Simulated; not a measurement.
Results of a calculation; reference values are marked as such.
The germanium ion Ge2+, configuration [Ar] 3d10 4s2 (the NIST ground configuration).

Level of theory: Dirac Kohn-Sham, BLYP, spin-unpolarised, spherical densities, finite nucleus; Fermi nuclear charge, rms radius 4.0742 fm (a radial shooting solver on a logarithmic mesh with Libxc functionals).

Energy parts (hartree):
total: -2098.48321
kinetic: 2143.07180
electron-nucleus: -5042.12835
Hartree: 880.07365
exchange-correlation: -79.50031

Orbitals (lengths in bohr, moments of r in powers of bohr; r(max) is where P^2 peaks):
| orbital | occ. | eigenvalue (hartree) | r(max) | <r> |
|---|---|---|---|---|
| 1s1/2 | 2 | -403.5384 | 0.03072 | 0.04700 |
| 2s1/2 | 2 | -51.13464 | 0.1761 | 0.2098 |
| 2p1/2 | 2 | -45.57590 | 0.1391 | 0.1812 |
| 2p3/2 | 4 | -44.40344 | 0.1421 | 0.1848 |
| 3s1/2 | 2 | -6.91161 | 0.5423 | 0.6242 |
| 3p1/2 | 2 | -5.07946 | 0.5372 | 0.6397 |
| 3p3/2 | 4 | -4.92188 | 0.5457 | 0.6504 |
| 3d3/2 | 4 | -1.81680 | 0.5010 | 0.7292 |
| 3d5/2 | 6 | -1.79517 | 0.5039 | 0.7343 |
| 4s1/2 | 2 | -1.07764 | 1.668 | 1.942 |
| 4p1/2 | 0 | -0.73874 | 1.953 | 2.317 |
| 4p3/2 | 0 | -0.72747 | 1.982 | 2.348 |

The highest occupied level is 4s1/2 at -29.324 eV. For comparison, the ionisation energy in NIST's Atomic Spectra Database is 34.058 eV (measured). In exact Kohn-Sham theory the highest level is minus the ionisation energy, but local and semilocal functionals leave it too shallow, through self-interaction and a potential that decays too fast; potentials with the right tail come closer. The electron density at the nucleus is 3.174e+04 e/bohr^3. Summed over all electrons, <r^2> = 19.66 bohr^2, which gives a Langevin (diamagnetic) susceptibility term of -15.6 x 10^-6 cm^3/mol. The density falls to 0.001 e/bohr^3 at r = 3.41 bohr.

Timing: the calculation behind this needed 0.14 s of wall time on one thread (processor not recorded).
